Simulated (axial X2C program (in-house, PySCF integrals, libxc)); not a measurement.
**TsF: a run with one poor setting**

All values were computed with an in-house relativistic program for diatomic molecules. Spin-free means the one-electron spin-free X2C Hamiltonian. Basis: Ts dyall-v2z [12s14p10d6f], F dyall-v2z [5s4p1d] (cores contracted in-house); Gaussian nuclei, density fitting, unrestricted open shells. Masses: Ts 294 u (mass number), F 18.998 u.

One setting of this run was spoiled on purpose, so its numbers are not properties of TsF. Level: PW91, scalar-relativistic; state M_S = 0, Λ = 0 (closed shell).

```csv
R (Å),E − E(lowest point) (eV),SCF iterations
1.984,1.0042,9
2.076,0.5064,9
2.144,0.1825,9
2.213,0.0000,9
2.281,0.0079,10
2.361,0.2346,9
2.441,0.6041,9
2.543,1.1175,10
2.669,1.6024,10
2.851,1.8929,11
```

Fit: Re 2.244 Å, ωe 795.3 cm⁻¹, residual 11 microhartree, De 3.43 eV.

Output at the reference distance:

```
spin-free X2C-1e  PW91
basis functions 168  fitting functions 977  grid points 346
iter        total energy     max residual
   1     -53157.021216046     1.02e+00
   2     -53157.028129119     2.41e-02
   3     -53157.003960928     6.98e-02
   4     -53157.030159141     1.01e-02
   5     -53157.030492261     1.33e-03
   6     -53157.030495813     1.02e-03
   7     -53157.030502354     4.94e-05
   8     -53157.030502353     3.61e-05
   9     -53157.030502363     1.84e-06
  10     -53157.030502364     1.15e-06
converged
one-electron -71582.60365101  Coulomb 18986.71282766  exact exchange 0.00000000  xc functional -805.42885179  nuclear repulsion 244.28917277
```

Task: Which setting was spoiled?
A. too few iterations allowed
B. an excited determinant was followed
C. integration grid too coarse
D. virtual space cut too low
E. density fitting set too sparse

Result: C. Integration grid too coarse: 20 radial and 10 angular points an atom against the usual 100 and 30 (atoms up to Ar take three quarters of the radial points).

Run times: of two timed runs behind this (inputs of 2 atoms), the shorter took 0.67 s of wall time and the longer 12 s, on one thread of Intel Xeon at 2.3 GHz. The hosts were shared, so the times are rough.
